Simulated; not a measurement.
All-electron atom: Ac IV in [Rn]. Method: scalar-relativistic Kohn-Sham, r2SCAN, spin-unpolarised, spherical densities, finite nucleus; meta-GGA in the generalised Kohn-Sham scheme; Fermi nuclear charge, rms radius 5.6697 fm; computed with a radial shooting solver on a logarithmic mesh with Libxc functionals.

Normalised radial functions P(r) = r R(r), r in bohr:

```
   r/bohr * 5p (the largest magnitude, 1.34, reaches the edge; | marks zero)
 0.001584                             *
  0.00246                             *
  0.00382                             |*
 0.005979                             | *
 0.009284                             |  *
  0.01441                             |    *
  0.02238                             |      *
  0.03503                             |      *
  0.05439                             |  *
  0.08446                      *      |
   0.1311                   *         |
   0.2053                             |     *
   0.3187                             |             *
   0.4948                  *          |
   0.7684  *                          |
    1.193                *            |
    1.867                           * |
    2.899                             *
    4.502                             *
```

5p: eigenvalue -200.51 eV, 3 radial nodes at r = 0.0623, 0.179, 0.426 bohr, <r> = 0.805 bohr, 90 % of the charge inside 1.15 bohr.

Time and hardware: the calculation behind this took 0.2 s of wall time on one thread (processor not recorded).
